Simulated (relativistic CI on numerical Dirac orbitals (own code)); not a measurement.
One change at a time: Pa III

Base calculation: Dirac-Coulomb-Breit CI, separate exchange-only KLI orbitals for each configuration, QED by a radiative potential, valence Slater integrals scaled by 0.85, P86 correlation energy added to each configuration.

Configurations in the expansion (outside the closed core [Rn]): 5f2.6d, 5f.6d2, 5f3, 6d3, 5f.7s2, 5f2.7p, 6d2.7s, 5f.6d.7p, 6d.7s2, 5f2.6f, 5f.7s.7p, 5f2.7d, 5f.6d.5g, 5f2.8s, 5f.6d.7d, 6d2.7p. Levels of other configurations are missing.

The lowest level and the first level of each name with at least 55 % of one term (blank where a level has no safe partner in the second run):

```csv
Level,Base (cm⁻¹),Shift (cm⁻¹)
5f2.6d 4K_11/2,0.0,0.0
5f2.6d 4G_5/2,2704.2,+22.3
5f2.6d 4K_13/2,3913.3,+176.7
5f2.6d 4H_7/2,4204.2,+32.2
5f2.6d 4G_7/2,5368.1,+160.1
5f2.6d 4I_11/2,6334.5,+187.7
5f2.6d 4H_9/2,7084.0,+185.3
5f.6d2 4H°_7/2,7259.2,-665.0
5f2.6d 4K_15/2,7743.4,+352.8
5f2.6d 4G_9/2,8416.3,+307.0
5f.6d2 4I°_11/2,8870.5,-123.5
5f2.6d 2I_13/2,9177.9,+333.3
5f2.6d 4I_13/2,9423.0,+324.7
5f2.6d 4H_11/2,10222.8,+337.8
```

Correlation outside the listed configurations is missing or only estimated: errors of thousands of cm⁻¹ between configurations and terms are usual at this charge. Rates and lifetimes follow the computed energies and can be off by large factors. The fine structure of a lone outer electron comes out too small, for d and f at times inverted, and misplaced configurations move strength between like terms.

One thing was changed in a second run, which moved the levels as shown. Which?
A. QED terms removed
B. self-excluded LDA correlation estimate
C. Slater integrals left unscaled
D. configuration mixing switched off
E. Breit term removed

E. Breit term removed. The Breit term mainly narrows fine-structure intervals, so removing it widens them.

LS names give the leading component of a level, which can be under half, so a name can repeat, a term be missing and a line seem to break the LS rules.

Timing: of two timed runs behind this, the shorter took 2.6 s of wall time and the longer 2.8 s, on one thread (processor not recorded).
